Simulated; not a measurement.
Results of a calculation; reference values are marked as such.
Initial-state core-level shifts of the radon ion Rn3+ when its valence configuration changes from [Hg] 6p3. Level of theory: non-relativistic Kohn-Sham, TPSS, spin-polarised, spherical densities, point nucleus; open shells are filled with parallel spins first (spin-orbit coupling, left out, can overturn this in heavy ions); meta-GGA in the generalised Kohn-Sham scheme; relativity is left out, which matters for an element this heavy (a radial shooting solver on a logarithmic mesh with Libxc functionals). Shifts are changes of the shell-averaged eigenvalues in eV (positive: less bound); the change of the density at the nucleus, which sets a Mossbauer isomer shift, is in e/bohr^3, on a base of 4.581e+05.

valence,2s,4s,4p,5s,density at nucleus
[Xe] 4f13.5 5d10 6s2 6p3.5,-14.181,-11.971,-11.931,-5.492,+25.10
[Xe] 4f14 5d10 6s1 6p4,-1.048,-1.069,-1.069,-1.036,-52.08
[Xe] 4f13.5 5d9 6s2 6p4.5,-22.819,-20.060,-20.018,-12.225,+39.85
[Xe] 4f13 5d10 6s2 6p4,-28.546,-24.008,-23.930,-10.979,+50.52
[Xe] 4f14 5d8 6s2 6p5,-17.133,-16.064,-16.061,-13.351,+29.44
[Xe] 4f14 5d9.5 6s2 6p3.5,-4.279,-4.031,-4.030,-3.399,+7.24
[Xe] 4f14 5d10 6s1.5 6p3.5,-0.526,-0.536,-0.536,-0.520,-25.95
[Xe] 4f14 5d9 6s2 6p4,-8.558,-8.050,-8.048,-6.757,+14.49
[Xe] 4f12.5 5d10 6s2 6p4.5,-43.097,-36.113,-35.998,-16.463,+76.42

Run times: 10 timed runs behind this took 0.25 to 0.27 s of wall time each (median 0.26 s), on one thread (processor not recorded).
